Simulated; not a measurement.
Reaction (redistribution): `CB(Cl)B[SiH3]` + `C=CO[SiH2]C` → `C[SiH2]OB[SiH3]` + `C=CB(C)Cl`

Program: an electronic-structure code. Geometries: PBE0-D4/def2-TZVP. ΔE: electronic, gas phase. CCSD(T)/CBS is the MP2 limit (def2-TZVPP, def2-QZVPP) plus CCSD(T) − MP2 in def2-TZVPP, frozen cores. Functionals use def2-TZVPP. B3LYP here is the variant with VWN-RPA as its local correlation; programs differ in this. One conformer a species, not always the lowest.

| level | ΔE (eV) | difference from CCSD(T)/CBS |
| --- | --- | --- |
| PBE-D4 | -2.08 | 0.22 |
| r2SCAN-D4 | -2.16 | 0.14 |
| PBE0-D4 | -2.14 | 0.16 |
| B3LYP-D4 | -2.22 | 0.08 |
| ωB97X-V | -2.20 | 0.10 |
| ωB97M-V | -2.27 | 0.03 |
| B2PLYP | -2.30 | 0.00 |
| PBE | -2.09 | 0.21 |
| r2SCAN | -2.16 | 0.14 |
| PBE0 | -2.16 | 0.14 |
| B3LYP | -2.24 | 0.06 |
| HF/def2-TZVPP | -2.36 | -0.06 |
| MP2/def2-TZVPP | -2.38 | -0.08 |
| SCS-MP2/def2-TZVPP | -2.37 | -0.07 |
| CCSD/def2-TZVPP | -2.31 | -0.01 |
| CCSD(T)/def2-TZVPP | -2.30 | 0.00 |
| HF/def2-QZVPP | -2.37 | -0.07 |
| MP2/def2-QZVPP | -2.38 | -0.08 |
| SCS-MP2/def2-QZVPP | -2.37 | -0.07 |
| HF/CBS(def2) | -2.37 | -0.07 |
| MP2/CBS(def2) | -2.37 | -0.07 |
| CCSD/CBS(def2) | -2.30 | 0.00 |
| CCSD(T)/CBS | -2.30 | 0 |

Largest T1 diagnostic among the species: 0.013.

From PBE to PBE0 (25 % exact exchange), in def2-TZVPP and without D4, ΔE moves by −0.07 eV.

CCSD(T)/CBS has its own doubt, a few kJ/mol and more with outer-core shells, so smaller differences from it don't rank the levels.

Wall times of runs on species here (11 to 14 atoms): PBE-D4/def2-TZVPP single point (4 runs), 2 to 25 s each on 2 to 4 threads, plus one NVIDIA H100 GPU for one of the runs; PBE0-D4/def2-TZVP vibrational analysis (2 runs), 2 to 2.9 min each on 4 threads. They ran on various AMD EPYC, Arm Neoverse and Intel Xeon processors. The hosts and some GPUs were shared, so the times are rough. The program was a development build.
